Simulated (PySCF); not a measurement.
**Dipole moment and polarisability of `CPC(F)=C(F)F`**

C3H4F3P.
Numbering: `[CH3:1][PH:2][C:3]([F:4])=[C:5]([F:6])[F:7]` (hydrogens: H8, H9, H10 on C1; H11 on P2)

Geometry (GFN2-xTB, Å), atoms numbered from 1 in this order:
```xyz
11
C3H4F3P angstrom
C     -1.8281   -0.0642    0.2141
P     -0.5724    0.5158   -1.0159
C      0.8407   -0.4535   -0.3584
F      0.6688   -1.7890   -0.4238
C      2.0168    0.0202    0.0352
F      3.0709   -0.6844    0.4188
F      2.2670    1.3234    0.1206
H     -1.4805    0.0691    1.2366
H     -2.0359   -1.1178    0.0316
H     -2.7454    0.5008    0.0603
H     -0.1964    1.6824   -0.3451
```

Level: CAM-B3LYP/def2-SVPD (PySCF), static field, nuclei fixed, core orbitals frozen in the response. The polarisability tensor in these axes (au):

```
x   83.52  1.08  4.29
y    1.08 59.59 -1.61
z    4.29 -1.61 53.88
```

Q: Diagonalise the tensor; give its mean and Δα, where Δα² is half the sum of the squared differences of the eigenvalues.

A: Principal values 52.82, 60.01 and 84.16 au; mean 65.66 au = 9.73 Å³ = 10.83 × 10⁻⁴⁰ C²·m²/J; Δα = 28.43 au (43 % of the mean).

Q: What is the dipole moment, and where does it point?

A: (-1.84, 0.87, 0.63) D, 2.13 D in size, pointing from the negative to the positive side. Measured along this direction, the outermost atoms are F6 at the negative end and H10 at the positive end.

Q: Form Σ f/ω² (atomic units) for the 8 lowest TDDFT singlets, given as eV and f, and set it beside the mean polarisability, which is this sum over all singlets: 5.94, 0.0183; 6.20, 0.2287; 6.72, 0.0166; 7.00, 0.0495; 7.30, 0.0625; 7.63, 0.0818; 7.74, 0.0619; 7.85, 0.0873.

A: They add up to 9.54 au, 14.5 % of the 65.66 au; the largest single term is 4.41 au, from the state at 6.20 eV. Terms in order: 0.38, 4.41, 0.27, 0.75, 0.87, 1.04, 0.76, 1.05 au. Higher excitations give the rest. The strengths listed sum to 0.607.

Q: Find the Langevin capture rate constant for NO+ (29.998 u) meeting this molecule (128.000 u), k = 2.342 × 10⁻⁹ cm³/s × √(α in Å³ / reduced mass in u).

A: The reduced mass is 24.30 u, so k = 1.48 × 10⁻⁹ cm³/s. The formula leaves out the permanent dipole, which adds to the capture rate.

Q: What would n − 1 = 2πNα be for an ideal gas of these molecules at 500 K and 1 atm, electronic part alone?

A: N = p/kT = 1.4678 × 10¹⁹ cm⁻³, so n − 1 = 2π × N × 9.73 × 10⁻²⁴ cm³ = 897 × 10⁻⁶ at long wavelengths, for an ideal gas.

One conformer (not necessarily the lowest) at the GFN2-xTB geometry, without solvent, vibrations or thermal averaging.

Timing: the TDDFT CAM-B3LYP/def2-SVPD run behind this (11 atoms in its input) took 68 s of wall time on one thread (processor not recorded).
